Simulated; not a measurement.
Basis sets compared for Cu(hfac)(C2Me2) (C₉H₇CuF₆O₂). Total charge 0; singlet. Geometry PBE-D4/def2-SVP. The program on 2 threads of AMD EPYC 7R13 on a shared host and a share (18 GiB) of an NVIDIA H100 80GB HBM3; times are rough, and most runs start from earlier orbitals.

```xyz
25

Cu   -0.7757    0.1349    0.2964
O     0.9009    1.1339    0.4758
C     1.9764    0.7314   -0.0645
C     3.1821    1.6558    0.2145
F     2.8761    2.9302   -0.0977
F     4.2832    1.3073   -0.4876
F     3.4973    1.6112    1.5273
C     2.1889   -0.4288   -0.8373
C     1.1775   -1.3752   -1.1036
C     1.5608   -2.6460   -1.8946
F     0.6531   -2.8937   -2.8572
F     1.5877   -3.7094   -1.0606
F     2.7755   -2.5496   -2.4798
O    -0.0404   -1.3511   -0.7477
H     3.1917   -0.6118   -1.2375
C    -2.2907    1.0515    1.1567
C    -2.2421    2.3352    1.8734
C    -2.7113   -0.0231    0.6357
C    -3.6011   -1.1142    0.2086
H    -1.8492    3.1422    1.2226
H    -3.2542    2.6271    2.2230
H    -1.5709    2.2765    2.7539
H    -4.6560   -0.8806    0.4624
H    -3.3272   -2.0688    0.7020
H    -3.5323   -1.2850   -0.8845
```

The 6-31G sets use Cartesian d functions. Single mean-field runs in def2-TZVP are fitted with def2-universal-jkfit.

Binding counts from free atoms (Cu doublet, O triplet, C triplet, F doublet, H doublet) in the same basis, without a counterpoise term.

| level | functions | energy (Eh) | HOMO (eV) | LUMO (eV) | binding per atom (eV) | wall time |
| --- | --- | --- | --- | --- | --- | --- |
| HF/STO-3G | 110 | -2696.8410 | -3.21 | 3.62 | – | 1.5 s |
| HF/6-31G | 196 | -2729.4984 | -10.02 | 0.89 | 2.85 | 1.8 s |
| PBE-D4/def2-SVP | 304 | -2734.8234 | -5.65 | -2.95 | 4.93 | 2.3 s |
| PBE0-D4/def2-SVP | 304 | -2734.8253 | -7.14 | -2.23 | 4.73 | 2.7 s |

Question: Estimate the rows for PBE-D4/def2-TZVP, PBE0-D4/def2-TZVP (with forces).

Answer: 
```tsv
level	functions	energy (Eh)	HOMO (eV)	LUMO (eV)	binding per atom (eV)	wall time
PBE-D4/def2-TZVP	614	-2736.3432	-5.81	-3.22	4.79	3.1 s
PBE0-D4/def2-TZVP (with forces)	614	-2736.3313	-7.21	-2.41	4.61	4.1 s
```
